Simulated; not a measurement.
CH₅NOSi, SMILES `N=C[SiH2]O`. Charge 0, multiplicity 1.

```json
{"atom": "N1", "x (Å)": "1.4797", "y (Å)": "-0.3598", "z (Å)": "0.4167"}
{"atom": "C2", "x (Å)": "0.7483", "y (Å)": "-0.1100", "z (Å)": "-0.5927"}
{"atom": "Si3", "x (Å)": "-1.0620", "y (Å)": "0.2465", "z (Å)": "-0.1674"}
{"atom": "O4", "x (Å)": "-1.1308", "y (Å)": "0.1162", "z (Å)": "1.4624"}
{"atom": "H5", "x (Å)": "2.4520", "y (Å)": "-0.5496", "z (Å)": "0.1681"}
{"atom": "H6", "x (Å)": "1.1463", "y (Å)": "-0.1053", "z (Å)": "-1.6170"}
{"atom": "H7", "x (Å)": "-1.9450", "y (Å)": "-0.7394", "z (Å)": "-0.8448"}
{"atom": "H8", "x (Å)": "-1.4340", "y (Å)": "1.6077", "z (Å)": "-0.6353"}
{"atom": "H9", "x (Å)": "-0.2546", "y (Å)": "-0.1063", "z (Å)": "1.8100"}
```

**Question.** List the harmonic frequencies (cm⁻¹, unscaled) at PBE0-D4/def2-TZVP. (Best estimate.)

**Answer.** The program gave: 141, 188, 429, 439, 470, 651, 712, 770, 828, 922, 981, 998, 1147, 1185, 1395, 1676, 2216, 2223, 3016, 3444, 3755.

**Question.** Is this a minimum?

**Answer.** Yes, all 21 modes are real.

**Question.** Give the ideal-gas thermochemistry at 298.15 K and 1 bar (rigid rotor, harmonic oscillator; point group Cs, symmetry number 1).

**Answer.** Zero-point energy 165.0 kJ/mol; H(298) − E = 181.8 kJ/mol; entropy 305.0 J/(mol·K), of which translation 162.7, rotation 104.7, vibration 37.6; G(298) − E = 90.9 kJ/mol.

**Question.** Rotational constants (cm⁻¹)?

**Answer.** 0.3697, 0.1557, 0.1139.

Wall times of runs on this molecule (9 atoms): PBE0-D4/def2-TZVP relaxation, 26 s; PBE0-D4/def2-TZVP vibrational analysis, 2 min. They ran on 2 threads of Arm Neoverse V2. The hosts were shared, and the program was a development build.
